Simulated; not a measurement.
The input:
Input:
```yaml
crystal:
  periodic: [false, false, false]
  atoms:
    - {symbol: B, position_ang: [-0.02295689, 0.11293440, 0.07973905]}
    - {symbol: H, position_ang: [-1.12938022, -0.24504002, -0.38859424]}
    - {symbol: H, position_ang: [0.47162964, -0.77145882, 0.81790375]}
    - {symbol: H, position_ang: [0.77253505, 0.45182687, -0.82800475]}
basis:
  gaussian:
    orbitals: 6-31G*
total_charge: -1
magnetization: {spin_polarized: true, initial_magnetization: 1}
correlation: {method: rpa}
```

### Question
Give the total energy at the level RPA/6-31G* in the program.

### Answer
-26.4459 Eh

### Question
Give the SCF-reference <S^2> at the level RPA/6-31G*.

### Answer
0.758

### Question
Predict the number of basis functions from RPA/6-31G*.

### Answer
21

A gas-phase anion may not be bound at this level; its values then depend on the basis.
